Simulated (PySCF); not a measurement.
C5H4FOS (doublet state).
Cartesian coordinates in Å at the GFN2-xTB level; atoms count from 1:
```
atom  x, y, z in Å
O1    -2.5943   -0.5906    0.8133
C2    -1.4536   -0.7556    0.4943
C3    -0.8136   -0.2091   -0.7683
C4    -0.0254    0.9530   -0.2832
C5     1.2577    0.8310    0.1910
F6     1.8744    1.9597    0.6380
C7     1.9798   -0.3148    0.2648
S8     2.7735   -1.6468    0.3362
H9    -0.7292   -1.2762    1.1489
H10   -0.1685   -0.9670   -1.2156
H11   -1.5881    0.1072   -1.4657
H12   -0.5117    1.9085   -0.1797
```

The species is `O=CC[CH]C(F)=C=S` [radical].

Theory: PySCF 2.14.0, UKS B3LYP, pcH-1 on C F H O S, non-relativistic, mean-field spin-orbit, GIAO. Geometry: GFN2-xTB, one conformer, isolated molecule. The geometry wasn't refined by DFT: couplings that depend on bond lengths, twists or pyramidal angles can differ widely from those at the functional's own minimum.

Output of the driver script. The program numbers atoms from 0.

```
UKS, coarse grid
  cycle   1  E = -765.93658492  |g| = 6.68e-01
  cycle   2  E = -763.14716783  |g| = 2.01e+00
  cycle   3  E = -765.89920713  |g| = 5.50e-01
  cycle   4  E = -766.09278689  |g| = 1.45e-01
  cycle   5  E = -766.09799923  |g| = 1.28e-01
  cycle   6  E = -766.10605447  |g| = 4.73e-02
  cycle   7  E = -766.10721696  |g| = 1.56e-02
  cycle   8  E = -766.10740531  |g| = 6.63e-03
  cycle   9  E = -766.10746867  |g| = 3.22e-03
  cycle  10  E = -766.10750756  |g| = 2.53e-03
  cycle  11  E = -766.10754099  |g| = 1.64e-03
  cycle  12  E = -766.10756104  |g| = 1.56e-03
  cycle  13  E = -766.10758299  |g| = 1.31e-03
  cycle  14  E = -766.10760077  |g| = 1.36e-03
  cycle  15  E = -766.10763927  |g| = 1.10e-03
  cycle  16  E = -766.10764401  |g| = 1.05e-03
  cycle  17  E = -766.10765206  |g| = 5.99e-04
UKS, final grid
  cycle   1  E = -766.10764853  |g| = 1.14e-03
  cycle   2  E = -766.10764572  |g| = 2.79e-03
  cycle   3  E = -766.10764977  |g| = 2.69e-04
  cycle   4  E = -766.10764994  |g| = 1.83e-04
  cycle   5  E = -766.10765067  |g| = 2.18e-04
  cycle   6  E = -766.10765131  |g| = 1.11e-04
  cycle   7  E = -766.10765158  |g| = 1.10e-04
  cycle   8  E = -766.10765176  |g| = 5.14e-05
  cycle   9  E = -766.10765179  |g| = 4.00e-05
  cycle  10  E = -766.10765180  |g| = 1.47e-05
E = -766.10765180 Eh   <S^2> = 0.7742 (exact 0.7500)
g shifts (ppm)      1          2          3
  rmc          -176       -176       -176
  gc             47         -2         36
  oz_so     -101650       -606       3781
  total     -101774       -784       3647
hyperfine (MHz)  atom isotope    a_iso     a_fc   dipolar eigenvalues
    0   17O      -1.93      -1.93    -12.19      4.38      7.81
    1   13C      33.63      33.63     -4.22     -1.97      6.19
    2   13C     -11.55     -11.55     -1.00      0.32      0.68
    3   13C      54.39      54.39    -39.18    -37.66     76.84
    4   13C     -42.71     -42.71    -21.58      9.36     12.22
    5   19F      40.34      40.34    -87.82      2.44     85.38
    6   13C      48.14      48.14    -44.15    -40.97     85.11
    7   33S       1.16       1.16    -34.17    -24.23     58.40
    8    1H       2.03       2.03     -2.73     -0.03      2.75
    9    1H      19.98      19.98     -3.60     -0.27      3.87
   10    1H      20.70      20.70     -2.40     -2.07      4.47
   11    1H     -26.13     -26.13    -18.80     -0.34     19.14
```

Q: The run flagged its g tensor. What set off the flag, and which results does it touch?

A: The largest g shift is -0.102, past the limit of 0.03 at which the run flags a species of elements up to argon. The orbital-Zeeman/spin–orbit term is second order, a sum of spin–orbit matrix elements over excitation energies, so it grows and becomes less reliable as an excited state comes close; a shift of this size calls for a check with another method. The contact and dipolar couplings don't rest on that expansion, but they belong to the state that the SCF found, and a close-lying state with the spin in another orbital would have other couplings; no stability test was run. The run left out the spin–orbit part of the hyperfine coupling.

Q: Where is the spin in this solution (atoms counted from 1)?

A: Largest spin populations (Mulliken): C4 (+0.49), C7 (+0.43), S8 (+0.23) and C5 (-0.15). Three atoms exceed +0.15. The positive populations add up to 1.21 and the negative ones to -0.21, together 2S = 1. The unrestricted determinant has ⟨S²⟩ = 0.7742 (exact 0.7500), 3.2 % above the value of a pure doublet state. C4, the radical centre as drawn in `O=CC[CH]C(F)=C=S`, holds a spin population of +0.49 out of 1.

Q: Average a_iso over equivalent nuclei, turn it into first-order splittings with g = 2.0023, and give the multiplets for abundant isotopes (0.05 mT or more).

A: 
```csv
nuclei (from 1),isotope,I,position,a_iso (MHz),|a| (mT),splits into
F6,19F,1/2,2 bonds from C7,40.3,1.44,1:1 doublet
H12,1H,1/2,1 bond from C4,-26.1,0.93,1:1 doublet
H10/H11,1H,1/2,2 bonds from C4,20.3,0.73,1:2:1 triplet
H9,1H,1/2,3 bonds from C4,2.0,0.07,1:1 doublet
```

Nuclei that the bonding pattern makes equivalent are averaged, as if the motion that swaps them (rotation, inversion, ring flip) were fast. Main spin sites, with 60 % or more of the largest population: C4, C7; positions count bonds from the nearest.

The PySCF run behind this (12 atoms in its input) took 78 s of wall time on one thread of Arm Neoverse V1, with a peak memory of 1 GiB. The host was shared with other jobs.
